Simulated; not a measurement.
Exchange energies: the exact (Fock) value of the Kohn-Sham orbitals and density-functional approximations, in hartree. Species: Hf4+ [Xe] 4f14; Ac2+ [Rn] 7s1; Sr [Kr] 5s2. Calculated with a radial shooting solver on a logarithmic mesh with Libxc functionals: non-relativistic Kohn-Sham, PBE, spin-polarised, spherical densities, point nucleus. Every spin shell is full or empty, so the densities are truly spherical. Functionals are evaluated on that one density, not self-consistently.

functional,Hf4+,Ac2+,Sr
exact,-288.282,-408.069,-101.876
LDA,-277.21,-393.08,-96.347
B88,-289.00,-408.15,-101.93
PBE,-287.78,-406.53,-101.46
RPBE,-288.17,-406.97,-101.70
SOGGA,-283.33,-400.84,-99.329
B86b,-288.82,-407.87,-101.93
G96,-290.12,-409.82,-102.21
APBE,-289.56,-408.82,-102.30
TPSS,-287.62,-406.06,-101.73
revTPSS,-286.14,-404.25,-101.03
Tao-Mo,-286.36,-404.52,-101.17
TASK,-283.13,-400.77,-99.386
MVS,-288.83,-408.15,-101.90

Time and hardware: 3 timed runs behind this took 0.17 to 0.27 s of wall time each, on one thread (processor not recorded).
